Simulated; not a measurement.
Correlation energies from several functionals, in hartree. Species: Tl2+ [Xe] 4f14 5d10 6s1; Mc [Rn] 5f14 6d10 7s2 7p3; Mn2+ [Ar] 3d5; Be2+ [He]. Method: non-relativistic Kohn-Sham, r2SCAN, spin-polarised, spherical densities, point nucleus; meta-GGA in the generalised Kohn-Sham scheme; computed with a radial shooting solver on a logarithmic mesh with Libxc functionals. Every spin shell is full or empty, so the densities are truly spherical. Functionals are evaluated on that one density, not self-consistently.

| functional | Tl2+ | Mc | Mn2+ | Be2+ |
|---|---|---|---|---|
| PW92 | -8.3468 | -12.517 | -1.9773 | -0.15029 |
| PZ | -8.3531 | -12.534 | -1.9658 | -0.14956 |
| OP (B88) | -4.2585 | -6.3050 | -0.99865 | -0.065918 |
| TPSS | -4.9148 | -7.6123 | -1.0109 | -0.046776 |
| revTPSS | -4.9537 | -7.6651 | -1.0282 | -0.049295 |
| SCAN | -4.9371 | -7.6641 | -1.0018 | -0.041543 |
| r2SCAN | -4.9508 | -7.6660 | -1.0084 | -0.041543 |
| B95 | -6.1055 | -9.5387 | -1.1928 | -0.055849 |

Timing: 4 timed runs behind this took 0.06 to 0.32 s of wall time each, on one thread (processor not recorded).
